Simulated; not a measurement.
Consider the formal exchange of groups at a C–S bond: `CS[SiH3]` + `[Cl][GeH]([Cl])[Cl]` → `[CH3][Ge]([Cl])([Cl])[Cl]` + `[SiH3]S`.

Gas-phase electronic energies from the program, PBE0-D4/def2-TZVP geometries. CBS: MP2 limit from def2 TZ/QZ plus the TZ coupled-cluster correction, frozen cores. DFT in def2-TZVPP. For Ge outer-core shells are correlated without core-valence functions, which leaves a few kJ/mol of doubt a bond. Scalar relativity is left out up to krypton.

```json
{"level": "BLYP-D4", "ΔE (eV)": "-0.64"}
{"level": "CCSD/def2-SVP", "ΔE (eV)": "-0.67"}
```

What does CCSD(T)/CBS give? (Best estimate.)

The program gave: -0.70 eV. The listed levels differ from it by 0.06, 0.03 eV.

Largest T1 diagnostic among the species: 0.011.

At CCSD(T), def2-SVP lies +0.04 eV from the extrapolated value and def2-TZVPP −0.03 eV. In def2-TZVPP, CCSD(T) changes the Hartree–Fock value by −0.08 eV (the triples alone add +0.00 eV) and MP2 changes it by −0.10 eV. From BLYP to BHLYP (50 % exact exchange), in def2-TZVPP and without D4, ΔE moves by −0.04 eV.

CCSD(T)/CBS has its own doubt, a few kJ/mol and more with outer-core shells, so smaller differences from it don't rank the levels.

Wall-clock times of runs on species here (5 to 9 atoms): BLYP-D4/def2-TZVPP single point (4 runs), 1 to 3.4 s each; PBE0-D4/def2-TZVP vibrational analysis (4 runs), 28 s to 2.7 min each. They ran on 2 to 4 threads of Arm Neoverse V1 or Arm Neoverse V2 (where recorded). Some hosts were shared, so the times are rough. The program was a development build.
